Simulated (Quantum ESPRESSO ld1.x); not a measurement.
The numbers below are computed, except where a source is named.
Q: Np65+, configuration [Ar] 3d10 (the NIST ground configuration). Code: ld1.x of Quantum ESPRESSO 7.5. Model: Dirac Kohn-Sham, LDA (Slater exchange, Perdew-Zunger correlation), spin-unpolarised, spherical densities, point nucleus.

Spin-orbit splittings of the eigenvalues, e(l+1/2) - e(l-1/2), with zeta = 2 splitting/(2l+1) and mean radii in bohr:

| shell | occ. | splitting (eV) | zeta (eV) | <r> j=l-1/2 | <r> j=l+1/2 |
|---|---|---|---|---|---|
| 2p | 6 | 4064 | 2710 | 0.04481 | 0.05511 |
| 3p | 6 | 986.9 | 658.0 | 0.1328 | 0.1499 |
| 3d | 10 | 203.5 | 81.39 | 0.1287 | 0.1337 |
| 4p | 0 | ? | ? | 0.2716 | 0.2951 |

Estimate the 4p splitting.

A: 357.0 eV (zeta = 238.0 eV).

Cost: the run behind this took 0.81 s (wall time) on one thread (processor not recorded).
